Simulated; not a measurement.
All-electron atom: the mercury ion Hg+ in [Kr] 4d10 4f14 5s2 5p5.5 5d10 6s1 6p0.5 (fractional occupations, a model configuration).

Method: scalar-relativistic Kohn-Sham, r2SCAN, spin-polarised, spherical densities, finite nucleus; open shells are filled with parallel spins first (spin-orbit coupling, left out, can overturn this in heavy ions); meta-GGA in the generalised Kohn-Sham scheme; Fermi nuclear charge, rms radius 5.4648 fm; computed with a radial shooting solver on a logarithmic mesh with Libxc functionals.

Energy parts (eV):
total: -533848.25
kinetic: 598955.58
electron-nucleus: -1328684.84
Hartree: 205960.91
exchange-correlation: -10079.89

Orbitals (lengths in bohr, moments of r in powers of bohr; r(max) is where P^2 peaks):
| orbital | occ. | eigenvalue (eV) | r(max) | <r> | <1/r> |
|---|---|---|---|---|---|
| 1s up | 1 | -83253.60 | 0.01022 | 0.01659 | 97.53 |
| 1s down | 1 | -83253.46 | 0.01022 | 0.01659 | 97.53 |
| 2s up | 1 | -14795.51 | 0.05913 | 0.06992 | 22.90 |
| 2s down | 1 | -14795.48 | 0.05913 | 0.06992 | 22.90 |
| 2p up | 3 | -12760.33 | 0.04906 | 0.06329 | 20.28 |
| 2p down | 3 | -12760.25 | 0.04906 | 0.06329 | 20.28 |
| 3s up | 1 | -3532.467 | 0.1666 | 0.1805 | 8.501 |
| 3s down | 1 | -3532.417 | 0.1666 | 0.1805 | 8.501 |
| 3p up | 3 | -2941.852 | 0.1662 | 0.1820 | 7.729 |
| 3p down | 3 | -2941.785 | 0.1662 | 0.1820 | 7.729 |
| 3d up | 5 | -2318.516 | 0.1356 | 0.1651 | 7.258 |
| 3d down | 5 | -2318.444 | 0.1356 | 0.1651 | 7.258 |
| 4s up | 1 | -793.7458 | 0.3757 | 0.3992 | 3.640 |
| 4s down | 1 | -793.5943 | 0.3757 | 0.3992 | 3.639 |
| 4p up | 3 | -599.2689 | 0.3956 | 0.4251 | 3.286 |
| 4p down | 3 | -599.1180 | 0.3956 | 0.4250 | 3.286 |
| 4d up | 5 | -367.1332 | 0.4027 | 0.4488 | 2.947 |
| 4d down | 5 | -366.9567 | 0.4028 | 0.4486 | 2.947 |
| 4f up | 7 | -110.2686 | 0.3675 | 0.4823 | 2.534 |
| 4f down | 7 | -110.0446 | 0.3675 | 0.4819 | 2.535 |
| 5s up | 1 | -133.6070 | 0.8280 | 0.9030 | 1.500 |
| 5s down | 1 | -132.8055 | 0.8280 | 0.9034 | 1.500 |
| 5p up | 3 | -81.1632 | 0.9266 | 1.037 | 1.280 |
| 5p down | 2.5 | -80.4340 | 0.9272 | 1.037 | 1.280 |
| 5d up | 5 | -22.2472 | 1.150 | 1.440 | 0.9145 |
| 5d down | 5 | -21.3665 | 1.148 | 1.420 | 0.9239 |
| 6s up | 1 | -16.9891 | 2.111 | 2.443 | 0.5207 |
| 6s down | 0 | -14.8429 | 2.089 | 2.433 | 0.5261 |
| 6p up | 0.5 | -8.6684 | 2.712 | 3.223 | 0.3891 |
| 6p down | 0 | -6.8549 | 2.805 | 3.397 | 0.3700 |

The highest occupied level is 6p up at -8.668 eV. The configuration is held as typed, so some empty levels lie below it. The spin density at the nucleus is 207.0 e/bohr^3 (1s -1.0, 2s 1.3, 3s 1.7, 4s 1.8, 5s 1.5, 6s 201.6). Summed over all electrons, <r^2> = 53.67 bohr^2, which gives a Langevin (diamagnetic) susceptibility term of -42.5 x 10^-6 cm^3/mol.

Run on one thread of a shared host, so times are rough (Intel(R) Xeon(R) Platinum 8259CL CPU @ 2.50GHz): 0.42 s of CPU time, 0.42 s wall, 11 iterations on 2398 mesh points.
